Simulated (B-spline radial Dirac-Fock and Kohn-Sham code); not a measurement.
## Core and valence levels of Po¹⁹⁺

System: the Po¹⁹⁺ ion, configuration [Kr] 4d10 4f14 5s2 5p3; nuclear rms radius 5.5628 fm (A = 209).

The computed values come from a radial B-spline solver: Dirac-Fock energy differences between relaxed states, corrected for Breit and QED terms. Electron correlation is not included. Energies are counted from the vacuum level. Not every subshell is listed.

All terms are in eV, carry their sign (relaxation lowers the binding energy) and add up to the binding energy; ⟨r⟩ is the mean radius of the orbital in the initial state.

```
subshell  −ε (Koopmans)  relaxation    Gaunt  retardation      QED  binding energy  ⟨r⟩ (bohr)
       K        94178.5      -86.11  -387.35        36.62  -185.84         93555.8       0.016
      L1        17508.7      -47.81   -44.97         3.36   -29.07         17390.2       0.065
      L2        16817.8      -53.19   -76.54         7.79    -1.16         16694.7       0.053
      L3        14357.0      -48.46   -50.58        11.42    -3.40         14265.9       0.062
      M1         4645.0      -23.24    -8.66         0.63    -6.82          4606.9       0.168
      M2         4334.3      -24.87   -14.89         1.30    -0.45          4295.3       0.159
      M3         3773.9      -22.17    -9.49         2.26    -0.88          3743.6       0.175
      M4         3272.9      -25.31    -6.72         0.66     0.50          3242.1       0.152
      M5         3155.5      -24.49    -4.70         0.71     0.20          3127.3       0.157
      N1         1439.0       -6.32    -2.05         0.17    -1.75          1429.1       0.369
      N3         1159.8       -5.29    -2.07         0.55    -0.19          1152.8       0.402
      N4          937.0       -5.40    -1.18         0.12     0.14           930.7       0.403
      N5          910.1       -5.05    -0.72         0.13     0.07           904.5       0.414
      N6          619.7       -5.41    -0.05        -0.03     0.11           614.3       0.412
      N7          613.4       -5.23     0.15        -0.03     0.09           608.4       0.417
      O1          571.4       -0.62    -0.55         0.05    -0.46           569.8       0.758
    O2,3          495.8       -0.49    -0.65         0.13    -0.03           494.7       0.840
```

For the deepest level, K (1s), the Breit terms make up -0.375 % of the binding energy, QED -0.199 % and orbital relaxation -0.092 %.

Going to the tabulated ground configuration of the next ion removes an electron from O2,3 (5p), computed at 494.7 eV. NIST lists 502 ± 25 eV as the ionisation energy of this species (theoretical), +7.26 eV from the computed value, within the stated uncertainty.
